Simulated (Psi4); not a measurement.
NO, charge -1, singlet, geometry from GFN2-xTB (a state made from the parent by changing its charge) (a gas-phase anion, which may not be bound at this level); CCSD(T)/def2-SVP in Psi4 1.11.

Input for Psi4:
```
memory 2 GB

molecule mol {
-1 1
  N    -0.000000   -0.000000   -0.690493
  O     0.000000    0.000000    0.604181
}

set basis def2-svp
set reference rhf

energy('ccsd(t)')
print_variables()
```

### Question
Predict the main parts of the log of this Psi4 run.

### Answer

```
   => Loading Basis Set <=

    Name: DEF2-SVP
    Role: ORBITAL
    Keyword: BASIS

         ---------------------------------------------------------
                                   SCF
               by Justin Turney, Rob Parrish, Andy Simmonett
                          and Daniel G. A. Smith
                              RHF Reference
         ---------------------------------------------------------

  ==> Geometry <==

    Molecular point group: c2v
    Full point group: C_inf_v

    Geometry (in Angstrom), charge = -1, multiplicity = 1:

       Center              X                  Y                   Z               Mass
    ------------   -----------------  -----------------  -----------------  -----------------
         N            0.000000000000     0.000000000000    -0.690319619416    14.003074004430
         O            0.000000000000     0.000000000000     0.604354380584    15.994914619570

  Running in c2v symmetry.

  Rotational constants: A = ************  B =      1.34698  C =      1.34698 [cm^-1]
  Rotational constants: A = ************  B =  40381.56743  C =  40381.56743 [MHz]
  Nuclear repulsion =   22.889100883712810

  Charge       = -1
  Multiplicity = 1
  Electrons    = 16
  Nalpha       = 8
  Nbeta        = 8

  ==> Algorithm <==

  SCF Algorithm Type is PK.
  DIIS enabled.
  MOM disabled.
  Fractional occupation disabled.
  Guess Type is SAD.
  Energy threshold   = 1.00e-08
  Density threshold  = 1.00e-08
  Integral threshold = 1.00e-12

  ==> Primary Basis <==

  Basis Set: DEF2-SVP
    Blend: DEF2-SVP
    Number of shells: 12
    Number of basis functions: 28
    Number of Cartesian functions: 30
    Spherical Harmonics?: true
    Max angular momentum: 2

  ==> Integral Setup <==

  Using in-core PK algorithm.
   Calculation information:
      Number of atoms:                   2
      Number of AO shells:              12
      Number of primitives:             24
      Number of atomic orbitals:        30
      Number of basis functions:        28

      Integral cutoff                 1.00e-12
      Number of threads:                 1

  Performing in-core PK
  Using 165242 doubles for integral storage.
  We computed 3080 shell quartets total.
  Whereas there are 3081 unique shell quartets.

  ==> DiskJK: Disk-Based J/K Matrices <==

    J tasked:                  Yes
    K tasked:                  Yes
    wK tasked:                  No
    Schwarz Cutoff:          1E-12

  Minimum eigenvalue in the overlap matrix is 1.9155580612E-02.
  Reciprocal condition number of the overlap matrix is 6.2800900775E-03.
    Using symmetric orthogonalization.

  ==> Pre-Iterations <==

  SCF Guess: Superposition of Atomic Densities via on-the-fly atomic UHF (no occupation information).

   -------------------------
    Irrep   Nso     Nmo
   -------------------------
     A1        14      14
     A2         2       2
     B1         6       6
     B2         6       6
   -------------------------
    Total      28      28
   -------------------------

  ==> Iterations <==

                        Total Energy        Delta E     RMS |[F,P]|

   @RHF iter SAD:  -128.00933250857702   -1.28009e+02   0.00000e+00
   @RHF iter   1:  -128.99001139540118   -9.80679e-01   1.67337e-02 DIIS/ADIIS
   @RHF iter   2:  -129.01758160602671   -2.75702e-02   7.72996e-03 DIIS/ADIIS
   @RHF iter   3:  -129.02304511396505   -5.46351e-03   2.78970e-03 DIIS/ADIIS
   @RHF iter   4:  -129.02383535299674   -7.90239e-04   5.54910e-04 DIIS/ADIIS
   @RHF iter   5:  -129.02390588857949   -7.05356e-05   2.00930e-04 DIIS/ADIIS
   @RHF iter   6:  -129.02391746531617   -1.15767e-05   9.67023e-05 DIIS
   @RHF iter   7:  -129.02392251212410   -5.04681e-06   2.05157e-05 DIIS
   @RHF iter   8:  -129.02392270732807   -1.95204e-07   1.96286e-06 DIIS
   @RHF iter   9:  -129.02392270864115   -1.31308e-09   2.92219e-07 DIIS
   @RHF iter  10:  -129.02392270865937   -1.82183e-11   3.06332e-08 DIIS
   @RHF iter  11:  -129.02392270865957   -1.98952e-13   7.01457e-09 DIIS
  Energy and wave function converged.

  ==> Post-Iterations <==

    Orbital Energies [Eh]
    ---------------------

    Doubly Occupied:

[...]
    Virtual:

[...]
    Final Occupation by Irrep:
             A1    A2    B1    B2
    DOCC [     5,    0,    1,    2 ]
    NA   [     5,    0,    1,    2 ]
    NB   [     5,    0,    1,    2 ]

  @RHF Final Energy:  -129.02392270865957

   => Energetics <=

    Nuclear Repulsion Energy =             22.8891008837128105
    One-Electron Energy =                -228.2052812505506267
    Two-Electron Energy =                  76.2922576581782437
    Total Energy =                       -129.0239227086595690

Computation Completed

Properties will be evaluated at   0.000000,   0.000000,   0.000000 [a0]

Properties computed using the SCF density matrix

 Multipole Moments:

 ------------------------------------------------------------------------------------
     Multipole            Electronic (a.u.)      Nuclear  (a.u.)        Total (a.u.)
 ------------------------------------------------------------------------------------

 L = 1.  Multiply by 2.5417464519 to convert [e a0] to [Debye]
 Dipole X            :          0.0000000            0.0000000            0.0000000
 Dipole Y            :          0.0000000            0.0000000            0.0000000
 Dipole Z            :          0.1369502            0.0049090            0.1418592
 Magnitude           :                                                    0.1418592

 ------------------------------------------------------------------------------------

 MINTS: Wrapper to libmints.
   by Justin Turney

   Calculation information:
      Number of threads:                 1
      Number of atoms:                   2
      Number of AO shells:              12
      Number of SO shells:              12
      Number of primitives:             24
      Number of atomic orbitals:        30
      Number of basis functions:        28

[...]
            *                        *
            *        CCENERGY        *
            *                        *
            **************************

    Nuclear Rep. energy (wfn)     =   22.889100883712810
    SCF energy          (wfn)     = -129.023922708659569
    Reference energy    (file100) = -129.023922708659740

    Input parameters:
    -----------------
    Wave function   =     CCSD_T
    Reference wfn   =     RHF
    Brueckner       =     No
    Maxiter         =     50
    R_Convergence   =     1.0e-07
    E_Convergence   =     1.0e-06
    Restart         =     Yes
    DIIS            =     Yes
    AO Basis        =     NONE
    ABCD            =     NEW
    Cache Level     =     2
    Cache Type      =     LOW
    Print Level     =     1
    Num. of threads =     1
    # Amps to Print =     10
    Print MP2 Amps? =     No
    Analyze T2 Amps =     No
    Print Pair Ener =     No
    Local CC        =     No
    SCS-MP2         =     False
    SCSN-MP2        =     False
    SCS-CCSD        =     False

MP2 correlation energy -0.3404482938841479
                Solving CC Amplitude Equations
                ------------------------------
  Iter             Energy              RMS        T1Diag      D1Diag    New D1Diag    D2Diag
  ----     ---------------------    ---------   ----------  ----------  ----------   --------
     0        -0.340448293884148    0.000e+00    0.000000    0.000000    0.000000    0.163054
     1        -0.333817423289787    7.479e-02    0.015099    0.057641    0.057641    0.163465
     2        -0.345925335905360    3.246e-02    0.014976    0.057240    0.057240    0.183420
     3        -0.350617241736261    1.805e-02    0.019694    0.075978    0.075978    0.199710
     4        -0.350334157133083    7.861e-03    0.020876    0.080549    0.080549    0.205644
     5        -0.350693611025751    5.385e-03    0.021837    0.084451    0.084451    0.212063
     6        -0.350707763648454    3.439e-03    0.021730    0.084028    0.084028    0.216425
     7        -0.350763542568429    1.677e-03    0.021448    0.082910    0.082910    0.219852
     8        -0.350788347466225    4.041e-04    0.021371    0.082595    0.082595    0.220370
     9        -0.350788350950150    1.232e-04    0.021348    0.082505    0.082505    0.220456
    10        -0.350795734454963    4.836e-05    0.021342    0.082480    0.082480    0.220490
    11        -0.350793688023441    1.640e-05    0.021342    0.082484    0.082484    0.220486
    12        -0.350794640449531    7.018e-06    0.021342    0.082481    0.082481    0.220488
    13        -0.350794328699095    2.447e-06    0.021342    0.082483    0.082483    0.220487
    14        -0.350794266289398    5.572e-07    0.021342    0.082483    0.082483    0.220487
    15        -0.350794297102892    2.234e-07    0.021342    0.082483    0.082483    0.220487
    16        -0.350794307241892    1.048e-07    0.021342    0.082483    0.082483    0.220487
    17        -0.350794311129673    5.925e-08    0.021342    0.082483    0.082483    0.220487

    Iterations converged.

    Largest TIA Amplitudes:
              5  11         0.0749382316
              5  12         0.0303244966
              5  13        -0.0152044196
              4   0         0.0103786475
              4   4         0.0073429715
              4   6        -0.0070611996
              3   0         0.0070039840
              6  16        -0.0060904384
              5  14         0.0055968129
              4   3        -0.0054420071

    Largest TIjAb Amplitudes:
      5   5  11  11        -0.1396360533
      7   7  11  11        -0.1068622362
      7   7  16  16        -0.0422617077
      3   3  11  11        -0.0420341793
      4   4   0   0        -0.0410975971
      4   5   0  11         0.0388187939
      5   4  11   0         0.0388187939
      5   5  11  13        -0.0342366692
      5   5  13  11        -0.0342366692
      4   4  11  11        -0.0335351184

    SCF energy       (wfn)                    = -129.023922708659569
    Reference energy (file100)                = -129.023922708659740

    Opposite-spin MP2 correlation energy      =   -0.250783936862287
    Same-spin MP2 correlation energy          =   -0.089664357021861
    Singles MP2 correlation energy            =   -0.000000000000000
    MP2 correlation energy                    =   -0.340448293884148
      * MP2 total energy                      = -129.364371002543891

    Opposite-spin CCSD correlation energy     =   -0.273989534867370
    Same-spin CCSD correlation energy         =   -0.076804776262304
    Singles CCSD correlation energy           =    0.000000000000000
    CCSD correlation energy                   =   -0.350794311129673
      * CCSD total energy                     = -129.374717019789415

            **************************
            *                        *
            *        CCTRIPLES       *
            *                        *
            **************************

    Wave function   =    CCSD_T
    Reference wfn   =      RHF

    Nuclear Rep. energy (wfn)                =   22.889100883712810
    SCF energy          (wfn)                = -129.023922708659569
    Reference energy    (file100)            = -129.023922708659740
    CCSD energy         (file100)            =   -0.350794311129673
    Total CCSD energy   (file100)            = -129.374717019789415

    Number of ijk index combinations:              120
    Approx. words needed per explicit thread:            2916
    Number of threads for explicit ijk threading:    1

    MKL num_threads set to 1 for explicit threading.

    (T) energy                                =   -0.012835644479070
      * CCSD(T) total energy                  = -129.387552664268469

  Variable Map:
  ----------------------------------------------------------------------------
[...]
  Array Variable Map:
  ----------------------------------------------------------------------------
[...]
[...]
```
